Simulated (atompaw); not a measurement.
# Cf: PAW (atompaw) pseudisation with LDA (PW92), scalar-relativistic reference atom.

Input for atompaw 4.2.0.5:

```
Cf 98
LDA-PW scalarrelativistic loggrid 2001 logderivrange -6 5 276
7 7 6 5 0 0
7 0 1
7 1 1
6 2 0
5 3 10
0 0 0
c
c
c
c
c
v
v
c
c
c
c
v
v
c
c
c
v
c
v
3
3.00 2.65 2.75 1.80
n
n
y
1.4
n
y
0.4
n
custom polynom2 7 10 vanderbiltortho gaussian
4 0 ultrasoft
2.30
3.00
2.40
3.00
3.00
3.00
1.35
1.35
PWSCFOUT
UPFDX 0.0125d0 UPFXMIN -7.d0 UPFZMESH 98.d0
END
```

Command:

```bash
atompaw < Cf.input > Cf.log
```

Output (summary file):

```
Completed calculations for Cf (AE)

 Exchange-correlation type: LDA, Perdew-Wang correlation

 Radial integration grid is logarithmic
 r0 =   7.1089769E-05 h =   6.9667973E-03   n =      2001 rmax =   8.0000000E+01

 Scalar relativistic calculation

 AEatom converged in  36 iterations
   nz     =  98.00
   delta  =       5.411876749768E-14

 All Electron Orbital energies:
  n  l      occupancy      energy
  1  0      2.0000000E+00 -9.9766237E+03
  2  0      2.0000000E+00 -1.9120807E+03
  3  0      2.0000000E+00 -4.9238376E+02
  4  0      2.0000000E+00 -1.2996549E+02
  5  0      2.0000000E+00 -2.9730856E+01
  6  0      2.0000000E+00 -4.2943359E+00
  7  0      1.0000000E+00 -3.9036701E-01
  2  1      6.0000000E+00 -1.5481283E+03
  3  1      6.0000000E+00 -3.9296721E+02
  4  1      6.0000000E+00 -9.7615233E+01
  5  1      6.0000000E+00 -1.9401801E+01
  6  1      6.0000000E+00 -1.9246156E+00
  7  1      1.0000000E+00 -1.2768028E-01
  3  2      1.0000000E+01 -3.1560229E+02
  4  2      1.0000000E+01 -6.8186375E+01
  5  2      1.0000000E+01 -9.4274967E+00
  6  2      0.0000000E+00 -1.6382425E-01
  4  3      1.4000000E+01 -3.8022315E+01
  5  3      1.0000000E+01 -4.4417902E-01

 Total energy
   Total                    :   -65859.24650602857582

 ---
 Completed calculations for Cf (SC)

 Exchange-correlation type: LDA, Perdew-Wang correlation

 Radial integration grid is logarithmic
 r0 =   7.1089769E-05 h =   6.9667973E-03   n =      2001 rmax =   8.0000000E+01

 Scalar relativistic calculation

 SCatom converged in   4 iterations
   nz     =  98.00
   delta  =       3.322019208808E-15

 Valence Electron Orbital energies:
  n  l      occupancy      energy
   6  0      2.0000000E+00 -4.2943359E+00
   7  0      1.0000000E+00 -3.9036701E-01
   6  1      6.0000000E+00 -1.9246156E+00
   7  1      1.0000000E+00 -1.2768028E-01
   6  2      0.0000000E+00 -1.6382424E-01
   5  3      1.0000000E+01 -4.4417901E-01

 Total energy
   Total                    :   -65859.24650601021131
   Valence                  :    -1242.69373136988497

 PAW parameters:
       lmax =            3
         rc =    3.0060963207262907
        irc =         1530
   rc_shape =    2.6517951405455444
    rc_vloc =    2.7649946599094393
    rc_core =    1.8076912009676247
   Vloc: Non norm-conserving form with l= 4;e=   0.0000E+00
   Projector type: improved polynomial pseudization + Vanderbilt ortho.
   Gaussian compensation charge shape with gausstol =   1.0000E-04

 Number of basis functions     8
 No.   n  nodes  l      Energy         Cp coeff         Occ
  1    6    5    0   -0.4294336E+01 -0.4843797E+01  0.2000000E+01
  2    7    6    0   -0.3903670E+00  0.8906710E+01  0.1000000E+01
  3    6    4    1   -0.1924616E+01 -0.6671586E+01  0.6000000E+01
  4    7    5    1   -0.1276803E+00  0.5859586E+02  0.1000000E+01
  5    6    3    2   -0.1638242E+00 -0.8686996E+00  0.0000000E+00
  6  999    4    2    0.1400000E+01 -0.5362664E+00  0.0000000E+00
  7    5    1    3   -0.4441790E+00  0.7958754E+02  0.1000000E+02
  8  999    2    3    0.4000000E+00  0.2721358E+03  0.0000000E+00

 Eigenvalues of overlap operator (in the basis of projectors):
    1        4.36783426E-01
    2        1.00055225E+00
    3        2.29256967E+00
    4        3.02128566E+00
    5        2.17413070E+02
    6        4.77176310E+02
    7        5.37877636E+04
    8        6.14929707E+05

 Orbital leakage outside PAW augmentation regions
   orb  is_core?  %out_of_sphere
   1 0    T           0.00
   2 0    T           0.00
   3 0    T          -0.00
   4 0    T          -0.00
   5 0    T           0.00
   6 0    F           0.16
   7 0    F          69.54
   2 1    T           0.00
   3 1    T           0.00
   4 1    T          -0.00
   5 1    T           0.00
   6 1    F           2.48
   7 1    F          94.49
   3 2    T          -0.00
   4 2    T          -0.00
   5 2    T           0.00
   6 2    F          50.78
   4 3    T           0.00
   5 3    F           1.64

 Summary of PAW energies
   Total valence energy     :  -1242.69370681082023
   Smooth energy            :     90.49139204277395
   One center               :  -1333.18509885359413
   Smooth kinetic           :     52.45309105048239
   Vloc energy              :     17.10206160682450
   Smooth exch-corr         :    -12.43772422143582
   One-center xc            :  -1016.38867106097257
```

Note: ghost state, extra bound levels that the all-electron valence spectrum of the same l lacks: s at -6.2 eV. A true bound ghost makes a file unfit for plane-wave use.

The run took about 14 s on one core of a shared server CPU.
